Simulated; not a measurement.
All-electron atom: Lr V in [Rn] 5f13.

Method: scalar-relativistic Kohn-Sham, Wu-Cohen GGA, spin-polarised, spherical densities, finite nucleus; open shells are filled with parallel spins first (spin-orbit coupling, left out, can overturn this in heavy ions); Fermi nuclear charge, rms radius 5.95 fm (estimated from 0.836 A^(1/3) + 0.57 fm); computed with a radial shooting solver on a logarithmic mesh with Libxc functionals.

Energy parts (eV):
| part | energy |
|---|---|
| total | -1020063.14 |
| kinetic | 1267921.02 |
| electron-nucleus | -2641057.57 |
| Hartree | 368812.05 |
| exchange-correlation | -15738.65 |

Orbitals (lengths in bohr, moments of r in powers of bohr; <r^-3> diverges for s and p1/2; r(90%) holds 90 % of the orbital's charge):
| orbital | occ. | eigenvalue (eV) | <r^4> | r(90%) | <r^-3> |
|---|---|---|---|---|---|
| 1s down | 1 | -153781.0 | 1.045e-07 | 0.0215 | - |
| 1s up | 1 | -153781.0 | 1.045e-07 | 0.0215 | - |
| 2s up | 1 | -30125.98 | 0.00001345 | 0.0753 | - |
| 2s down | 1 | -30125.98 | 0.00001345 | 0.0753 | - |
| 2p up | 3 | -23875.92 | 0.00001403 | 0.0761 | 78120 |
| 2p down | 3 | -23875.91 | 0.00001403 | 0.0761 | 78120 |
| 3s up | 1 | -7903.605 | 0.0004735 | 0.183 | - |
| 3s down | 1 | -7903.433 | 0.0004735 | 0.183 | - |
| 3p up | 3 | -6211.344 | 0.0006258 | 0.196 | 19830 |
| 3p down | 3 | -6211.158 | 0.0006258 | 0.196 | 19830 |
| 3d up | 5 | -4993.018 | 0.0004930 | 0.186 | 1956 |
| 3d down | 5 | -4992.869 | 0.0004930 | 0.186 | 1956 |
| 4s up | 1 | -2172.832 | 0.009064 | 0.380 | - |
| 4s down | 1 | -2172.719 | 0.009064 | 0.380 | - |
| 4p up | 3 | -1622.801 | 0.01350 | 0.420 | 5529 |
| 4p down | 3 | -1622.707 | 0.01350 | 0.420 | 5529 |
| 4d up | 5 | -1158.502 | 0.01650 | 0.444 | 507.7 |
| 4d down | 5 | -1158.396 | 0.01650 | 0.444 | 507.7 |
| 4f up | 7 | -698.1611 | 0.01619 | 0.443 | 117.9 |
| 4f down | 7 | -697.9959 | 0.01619 | 0.443 | 117.9 |
| 5s up | 1 | -542.7874 | 0.1427 | 0.753 | - |
| 5s down | 1 | -542.2964 | 0.1425 | 0.753 | - |
| 5p up | 3 | -364.5423 | 0.2470 | 0.865 | 1467 |
| 5p down | 3 | -363.9298 | 0.2467 | 0.865 | 1469 |
| 5d up | 5 | -202.9624 | 0.4624 | 1.01 | 114.4 |
| 5d down | 5 | -202.2830 | 0.4624 | 1.01 | 114.5 |
| 6s up | 1 | -113.5393 | 3.162 | 1.64 | - |
| 6s down | 1 | -113.0142 | 3.180 | 1.64 | - |
| 6p up | 3 | -70.8205 | 7.856 | 2.06 | 240.7 |
| 6p down | 3 | -70.4600 | 7.928 | 2.07 | 239.1 |
| 5f up | 7 | -55.5019 | 2.190 | 1.49 | 15.54 |
| 5f down | 6 | -54.8637 | 2.226 | 1.49 | 15.50 |
| 6d up | 0 | -35.9234 | 33.37 | 2.98 | 10.95 |
| 6d down | 0 | -35.7543 | 33.83 | 2.99 | 10.83 |
| 7s up | 0 | -35.4881 | 78.66 | 3.66 | - |
| 7s down | 0 | -35.3952 | 79.27 | 3.67 | - |

The highest occupied level is 5f down at -54.864 eV. For comparison, the ionisation energy in NIST's Atomic Spectra Database is 56 eV (theoretical). In exact Kohn-Sham theory the highest level is minus the ionisation energy, but local and semilocal functionals leave it too shallow, through self-interaction and a potential that decays too fast; potentials with the right tail come closer.

Cost: the run behind this needed 0.34 s (wall time) on one thread (processor not recorded).
